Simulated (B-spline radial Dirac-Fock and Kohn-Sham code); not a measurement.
**Compton profile of Po⁴⁺**

System: the Po⁴⁺ ion, configuration 1s2 2s2 2p6 3s2 3p6 3d10 4s2 4p6 4d10 4f14 5s2 5p6 5d10 6s2.

Level of theory: the impulse approximation on configuration-average Dirac-Fock orbitals; an atomic code on a B-spline grid. pz is in atomic units of momentum; subshell profiles are per electron, for a selection of subshells; open shells are spread over both j values by their weights.

```
 pz   J total   J 2p1/2   J 4f5/2   J 4f7/2   J 6s1/2
  0     8.456    0.0147    0.0573    0.0580     0.733
0.1     8.415    0.0147    0.0573    0.0580     0.714
0.2     8.299    0.0147    0.0573    0.0580     0.661
0.3     8.124    0.0147    0.0573    0.0580     0.581
0.4     7.910    0.0147    0.0573    0.0580     0.486
0.5     7.681    0.0147    0.0573    0.0580     0.388
0.6     7.457    0.0147    0.0573    0.0580     0.296
0.8     7.064    0.0147    0.0573    0.0580     0.156
  1     6.755    0.0147    0.0573    0.0580    0.0839
1.2     6.482    0.0147    0.0573    0.0580    0.0594
1.4     6.194    0.0147    0.0573    0.0580    0.0558
1.6     5.864    0.0147    0.0572    0.0580    0.0552
1.8     5.497    0.0147    0.0572    0.0580    0.0508
  2     5.113    0.0147    0.0572    0.0579    0.0427
2.5     4.220    0.0147    0.0570    0.0577    0.0203
  3     3.559    0.0147    0.0565    0.0572   0.00838
  4     2.832    0.0147    0.0541    0.0546   0.00500
  5     2.403    0.0147    0.0494    0.0497   0.00404
  7     1.661    0.0146    0.0356    0.0354  0.000935
 10    0.9448    0.0144    0.0171    0.0167  0.000514
 15    0.4660    0.0134   0.00395   0.00377  0.000119
 20    0.2631    0.0117  0.000891  0.000833  4.80e-05
 30    0.1032   0.00749  5.84e-05  5.25e-05  2.32e-05
 40   0.04866   0.00414  5.76e-06  4.96e-06  4.19e-06
 60   0.01570   0.00114    < 1e-6    < 1e-6  1.48e-06
100  0.003465  0.000125    < 1e-6    < 1e-6    < 1e-6
```

J(0) = 8.456. The 6s1/2 subshell gives the largest part, 17 %.

Mean momentum ⟨p⟩ by subshell (a.u.): 1s1/2 94.3, 2s1/2 33.6, 2p1/2 44.0, 2p3/2 37.2, 3s1/2 16.9, 3p1/2 20.1, 3p3/2 18.1, 3d3/2 21.7, 3d5/2 21.0, 4s1/2 8.85, 4p1/2 9.96, 4p3/2 9.10, 4d3/2 10.2, 4d5/2 9.87, 4f5/2 10.5, 4f7/2 10.3, 5s1/2 4.02, 5p1/2 4.27, 5p3/2 3.87, 5d3/2 3.73, 5d5/2 3.60, 6s1/2 1.60.

Values without a named source are computed, but for edge energies of neutral atoms, which are taken from tables.
